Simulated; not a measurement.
Trial structure: C4B2, start arrangement: planar triangle, atoms in the order C-B-C-C-B-C.

```xyz
6

C     -1.6222    -0.9382     0.0000
B      0.0000    -0.9382     0.0000
C      1.6222    -0.9382     0.0000
C      0.8111     0.4731     0.0000
B      0.0000     1.8682     0.0000
C     -0.8111     0.4731     0.0000
```
Charge 0, spin multiplicity 1.

**Question.** Where does a relaxation with PBE0-D3(BJ)/def2-TZVP, restricted as run take it?

**Answer.** After 14 energy evaluations the energy has fallen by 141.1 kcal/mol and the atoms rearrange to a network that is planar, 9 bonds (1 B with 3 neighbours, 1 B with 5 neighbours, 2 C with 2 neighbours, 2 C with 3 neighbours). Against the start: No longer counted as bonds: C4–C6 (1.62 → 2.44 Å). Newly counted as bonds: B2–B5 (2.81 → 1.75 Å). The end point (C2v): minimum.

Final geometry:
```xyz
6

C     -1.6443    -0.7910     0.0000
B      0.0000    -0.5306     0.0000
C      1.6443    -0.7910     0.0000
C      1.2178     0.4453     0.0000
B      0.0000     1.2218     0.0000
C     -1.2178     0.4453     0.0000
```

The multiplicity was held at 1; other spin states were not compared, and one may lie lower. Bonds are judged by distance (1.2 times the sum of covalent radii, 1.32 for bridging hydrogen, 1.5 where pieces are held stiffly; atoms across a flat four-ring of two O, N, S or halogen bridges, and doubly bridged s-block atoms, are not joined).
